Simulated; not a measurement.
Reaction (substitution at a C–C bond): `CC(C)O[SiH2]Cl` + `C[SiH](O)S` → `CO[SiH](C)S` + `CCO[SiH2]Cl`

Computed with an electronic-structure code on PBE0-D4/def2-TZVP structures; ΔE is electronic, products minus reactants. CCSD(T)/CBS is the MP2 limit (def2-TZVPP, def2-QZVPP) plus CCSD(T) − MP2 in def2-TZVPP, frozen cores. Functionals use def2-TZVPP. B3LYP here is the variant with VWN-RPA as its local correlation; programs differ in this. One conformer a species, not always the lowest.

```
             level  ΔE (kJ/mol)  difference from CCSD(T)/CBS
            PBE-D4         67.5                         -5.6
         r2SCAN-D4         70.1                         -3.0
           PBE0-D4         69.2                         -3.9
          B3LYP-D4         63.4                         -9.7
           ωB97X-V         66.7                         -6.4
           ωB97M-V         70.0                         -3.1
            B2PLYP         65.8                         -7.3
               PBE         65.4                         -7.7
            r2SCAN         69.5                         -3.6
              PBE0         67.4                         -5.7
             B3LYP         60.1                        -13.0
     HF/def2-TZVPP         56.9                        -16.2
    MP2/def2-TZVPP         76.8                          3.7
SCS-MP2/def2-TZVPP         70.2                         -2.9
   CCSD/def2-TZVPP         69.9                         -3.2
CCSD(T)/def2-TZVPP         71.4                         -1.7
     HF/def2-QZVPP         56.3                        -16.8
    MP2/def2-QZVPP         77.6                          4.5
SCS-MP2/def2-QZVPP         71.1                         -2.0
      HF/CBS(def2)         56.2                        -16.9
     MP2/CBS(def2)         78.5                          5.4
    CCSD/CBS(def2)         71.6                         -1.5
       CCSD(T)/CBS         73.1                            0
```

Largest T1 diagnostic among the species: 0.011.

In def2-TZVPP, CCSD(T) changes the Hartree–Fock value by +14.5 kJ/mol (the triples alone add +1.5 kJ/mol) and MP2 changes it by +19.9 kJ/mol. The D4 term adds +3.3 kJ/mol with B3LYP and +1.8 kJ/mol with PBE0; it sums over pairs of atoms, weighted by their polarisabilities, and B3LYP, whose exchange is more repulsive, gets the larger term.

CCSD(T)/CBS has its own doubt, a few kJ/mol and more with outer-core shells, so smaller differences from it don't rank the levels.

Wall times of runs on species here (10 to 15 atoms): PBE-D4/def2-TZVPP single point (4 runs), 3.2 to 11 s each on 2 to 4 threads, plus one NVIDIA H100 GPU for 2 of the runs; wB97X-V/def2-TZVPP single point (4 runs), 8.5 to 15 s each on 2 to 4 threads, plus one NVIDIA H100 GPU for 2 of the runs; MP2/def2-QZVPP single point (4 runs), 7.5 to 43 s each on 2 to 4 threads, plus one NVIDIA H100 GPU for 2 of the runs; PBE0-D4/def2-TZVP vibrational analysis (2 runs), 2.5 to 5.1 min each on 2 to 4 threads. They ran on various AMD EPYC and Arm Neoverse processors. The hosts and some GPUs were shared with other jobs. The program was a development build.
